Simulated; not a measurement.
Stepwise reaction of `F[SiH2]C[SiH2]F` with water, as a gas-phase model of exchange steps in deposition or etching. ΔE in kJ/mol.

Computed with an electronic-structure code on PBE0-D4/def2-TZVP structures; ΔE is electronic, products minus reactants. CCSD(T)/CBS is the MP2 limit (def2-TZVPP, def2-QZVPP) plus CCSD(T) − MP2 in def2-TZVPP, frozen cores. This one scheme is used for every species. DFT in def2-TZVPP. B3LYP here is the variant with VWN-RPA as its local correlation; programs differ in this. One conformer a species, not always the lowest.

```csv
step,reaction,PBE-D4,B3LYP-D4,ωB97M-V,CCSD(T)/CBS
1,`F[SiH2]C[SiH2]F` + H₂O → `O[SiH2]C[SiH2]F` + H–F,43.0,45.6,45.6,45.1
```

**Question.** Give the row of step 2, `O[SiH2]C[SiH2]F` + H₂O → `O[SiH2]C[SiH2]O` + H–F. (Estimate.)

**Answer.** The program gave:
```
step                                           reaction  PBE-D4  B3LYP-D4  ωB97M-V  CCSD(T)/CBS
   2  `O[SiH2]C[SiH2]F` + H₂O → `O[SiH2]C[SiH2]O` + H–F    28.0      30.6     30.6         31.1
```

**Question.** By hand: ΔE of the 2 steps together at CCSD(T)/CBS.

**Answer.** (45.1) + (31.1) = 76.2 kJ/mol, or 38.1 kJ/mol a step.

In ΔE each step is lower than the one before. All are uphill at CCSD(T)/CBS. PBE-D4 differs from CCSD(T)/CBS by -3.1 to -2.1 kJ/mol a step. Only this route is followed, and other bonds may react first. Isolated molecules leave out the surface, adducts and barriers. Largest T1 diagnostic: 0.011.

Wall-clock times of runs on species here (2 to 13 atoms): B97M-V/def2-TZVPP single point (3 runs), 0.45 to 5.5 s each on 2 to 4 threads; MP2/def2-QZVPP single point (3 runs), 13 to 25 s each on 2 to 4 threads, plus one NVIDIA H100 GPU for one of the runs. They ran on various AMD EPYC and Arm Neoverse processors (where recorded). Some hosts and some GPUs were shared, so the times are rough. The program was a development build.
